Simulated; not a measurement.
Consider the redistribution: `C[SiH2]OP` + `OC(O)[SiH3]` → `C[SiH2]C(O)O` + `[SiH3]OP`.

Isolated molecules relaxed with PBE0-D4/def2-TZVP; ΔE leaves out vibrations. CCSD(T)/CBS adds triple-zeta CCSD(T) − MP2 to the extrapolated MP2 energy (def2 sets, frozen cores). DFT in def2-TZVPP. Each species was taken in one conformer, which may not be the lowest.

`C[SiH2]OP`:

Z-matrix (Å, degrees):
```
C
Si 1 1.859
H 1 1.093 2 110.9
H 1 1.092 2 111.1 3 -120.6
H 1 1.094 2 110.3 3 119.5
O 2 1.657 1 111.2 3 62.2
H 2 1.489 1 110.1 3 -59.1
H 2 1.483 1 111.3 3 179.2
P 6 1.643 2 126.6 1 -71.5
H 9 1.425 6 98.8 2 131.4
H 9 1.425 6 98.7 2 -135.4
```

`OC(O)[SiH3]`:

Z-matrix (Å, degrees):
```
C
O 1 1.409
Si 1 1.910 2 112.0
O 1 1.404 2 112.1 3 -120.7
H 1 1.098 2 104.0 3 119.4
H 2 0.963 1 108.1 3 57.2
H 3 1.489 1 107.3 2 -54.7
H 3 1.484 1 111.7 2 -175.5
H 3 1.485 1 108.7 2 63.3
H 4 0.964 1 108.2 2 -60.5
```

`C[SiH2]C(O)O`:

Cartesian coordinates in Å:
```
C 1.430 -0.266 1.333
Si -0.365 -0.090 0.848
C -0.475 0.467 -0.976
O -1.818 0.738 -1.272
O 0.071 -0.504 -1.844
H 1.526 -0.675 2.341
H 1.946 -0.934 0.640
H 1.936 0.702 1.313
H -1.068 0.877 1.733
H -1.057 -1.410 0.915
H 0.152 1.353 -1.149
H -1.866 1.070 -2.176
H -0.412 -1.326 -1.706
```

`[SiH3]OP`:

Z-matrix (Å, degrees):
```
Si
O 1 1.650
H 1 1.481 2 106.6
H 1 1.486 2 110.4 3 119.2
H 1 1.486 2 110.3 3 -120.1
P 2 1.645 1 128.7 3 159.1
H 6 1.424 2 98.0 1 -145.8
H 6 1.426 2 98.9 1 121.1
```

```csv
level,ΔE (kJ/mol),difference from CCSD(T)/CBS
r2SCAN-D4,7.0,1.1
ωB97M-V,5.9,0.0
B2PLYP,5.6,-0.3
PBE,6.8,0.9
r2SCAN,7.0,1.1
PBE0,6.5,0.6
HF/def2-TZVPP,4.9,-1.0
HF/def2-QZVPP,4.9,-1.0
HF/CBS(def2),4.9,-1.0
MP2/CBS(def2),5.5,-0.4
CCSD(T)/CBS,5.9,0
```

Largest T1 diagnostic among the species: 0.012.

CCSD(T)/CBS has its own doubt, a few kJ/mol and more with outer-core shells, so smaller differences from it don't rank the levels.

Wall-clock times of runs on species here (8 to 13 atoms): PBE0-D4/def2-TZVPP single point (4 runs), 2 to 3.7 s each on 2 to 4 threads; wB97M-V/def2-TZVPP single point (4 runs), 7 to 15 s each on 2 to 4 threads; PBE0-D4/def2-TZVP relaxation (4 runs), 15 to 44 s each on 2 to 4 threads; PBE0-D4/def2-TZVP vibrational analysis (2 runs), 58 s to 2.6 min each on 2 threads. They ran on various AMD EPYC, Arm Neoverse and Intel Xeon processors. The hosts were shared, so the times are rough. The program was a development build.
